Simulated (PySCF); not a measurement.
IIn, triplet, geometry from GFN2-xTB (such geometries of metal compounds can be far from the true shape) (an excited state: the ground state of indium monoiodide is a closed-shell singlet) (core potentials on I, In).

Input for PySCF:
```python
from pyscf import gto, scf, dft

mol = gto.Mole()
mol.atom = '''
    In   -0.000000   -0.000000   -1.504422
    I     0.000000    0.000000    1.390880
'''
mol.basis = 'def2-sv(p)'
mol.ecp = {'I': 'def2-sv(p)', 'In': 'def2-sv(p)'}
mol.charge = 0
mol.spin = 2
mol.verbose = 3
mol.build()

mf = dft.UKS(mol)
mf.xc = 'pbe0'
mf.kernel()
mf.analyze()
```

Problem. What is the computed <S^2> (PBE0/def2-SV(P) (PySCF))?

Solution. 2.008

Problem. Estimate the nuclear repulsion energy that PBE0/def2-SV(P) returns for this input.

Solution. 95.9548 Eh

Problem. Predict the number of basis functions from PBE0/def2-SV(P).

Solution. 52

Problem. Estimate the dipole moment that PBE0/def2-SV(P) returns for this input.

Solution. 1.61 D

Problem. What is the computed HOMO energy (PBE0/def2-SV(P))?

Solution. -4.02 eV

These values belong to the triplet state on which the SCF converged, not to the singlet ground state.
